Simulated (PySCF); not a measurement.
# Static response to an electric field

Species: C5H6FNSi.
Geometry (GFN2-xTB, Å), atoms numbered from 1 in this order:
```
atom  x, y, z in Å
N1    -1.447    1.743    1.715
C2    -1.514    0.957    0.888
C3    -1.581   -0.033   -0.150
C4    -0.180   -0.513   -0.539
F5    -0.356   -1.448   -1.566
C6     0.619   -1.082    0.606
C7     1.704   -0.307    0.682
Si8    1.271    0.776   -0.807
H9    -2.180   -0.881    0.204
H10   -2.074    0.396   -1.027
H11    0.329   -1.930    1.205
H12    2.498   -0.384    1.405
H13    0.900    2.170   -0.599
H14    2.010    0.535   -2.040
```

Level: wB97X-D/def2-SVPD (PySCF), static field, nuclei fixed, core orbitals frozen in the response. The polarisability tensor in these axes (au):

```
x   85.06  4.49 -2.67
y    4.49 82.54  1.32
z   -2.67  1.32 80.24
```

Q: Diagonalise the tensor; give its mean and Δα, where Δα² is half the sum of the squared differences of the eigenvalues.

A: Principal values 76.91, 82.24 and 88.69 au; mean 82.61 au = 12.24 Å³ = 13.62 × 10⁻⁴⁰ C²·m²/J; Δα = 10.22 au (12 % of the mean).

Q: What is the dipole moment, and where does it point?

A: (0.89, -1.20, -1.20) D, 1.92 D in size, pointing from the negative to the positive side. Measured along this direction, the outermost atoms are N1 at the negative end and H14 at the positive end.

Q: Give the principal axes and the span of the nuclei along them.

A: Largest value along (0.81, 0.56, -0.17), where the nuclei span 4.58 Å; middle along (-0.26, 0.61, 0.75), 4.69 Å; least along (0.52, -0.57, 0.64), 4.38 Å. 

Q: Find the Langevin capture rate constant for H3+ (3.023 u) meeting this molecule (127.025 u), k = 2.342 × 10⁻⁹ cm³/s × √(α in Å³ / reduced mass in u).

A: The reduced mass is 2.95 u, so k = 4.77 × 10⁻⁹ cm³/s. The formula leaves out the permanent dipole, which adds to the capture rate.

Q: Orientational against electronic polarisability at 500 K (dilute gas, rigid molecules)?

A: In Gaussian units μ²/3kT = 17.71 Å³ against 12.24 Å³, a ratio of 1.45; the Debye molar polarisation (4π/3)N_A(α + μ²/3kT) is 75.6 cm³/mol, leaving out the vibrational part.

Isolated species at its GFN2-xTB geometry (one conformer only).

The TDDFT wB97X-D/def2-SVPD run behind this (14 atoms in its input) took 89 s of wall time on one thread of Arm Neoverse N1, with a peak memory of 0.91 GiB. The host was shared with other jobs.
